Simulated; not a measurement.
Consider the formal exchange of groups at a Zn–C bond: `N[CH2][ZnH]` + `BC[SiH3]` → `B[CH]([SiH3])[ZnH]` + CH₃NH₂.

Calculated with an electronic-structure code (gas phase, PBE0-D4/def2-TZVP geometries, no zero-point term in ΔE). CCSD(T)/CBS is the MP2 limit (def2-TZVPP, def2-QZVPP) plus CCSD(T) − MP2 in def2-TZVPP, frozen cores. Functionals use def2-TZVPP. B3LYP here is the variant with VWN-RPA as its local correlation; programs differ in this. Scalar relativity is left out up to krypton. One conformer a species, not always the lowest.

```csv
level,ΔE (kcal/mol),difference from CCSD(T)/CBS
r2SCAN-D4,-16.4,0.5
PBE0-D4,-16.4,0.5
ωB97X-V,-15.5,1.4
B2PLYP,-15.6,1.3
PBE,-14.8,2.1
B3LYP,-14.3,2.6
MP2/def2-TZVPP,-17.7,-0.8
SCS-MP2/def2-TZVPP,-17.1,-0.2
MP2/def2-QZVPP,-17.5,-0.6
HF/CBS(def2),-15.9,1.0
CCSD(T)/CBS,-16.9,0
```

Largest T1 diagnostic among the species: 0.014.

The D4 term adds −1.1 kcal/mol with B3LYP and −0.6 kcal/mol with PBE0; it sums over pairs of atoms, weighted by their polarisabilities, and B3LYP, whose exchange is more repulsive, gets the larger term. From PBE to PBE0 (25 % exact exchange), in def2-TZVPP and without D4, ΔE moves by −1.0 kcal/mol.

CCSD(T)/CBS has its own doubt, a few kJ/mol, so smaller differences from it don't rank the levels.

Wall times of runs on species here (7 to 11 atoms): PBE0-D4/def2-TZVPP single point (4 runs), 1.1 to 3.4 s each on 2 to 4 threads; PBE0-D4/def2-TZVP vibrational analysis (3 runs), 25 s to 1.8 min each on 2 threads. They ran on Arm Neoverse V1 or Arm Neoverse V2 (where recorded). Some hosts were shared with other jobs. The program was a development build.
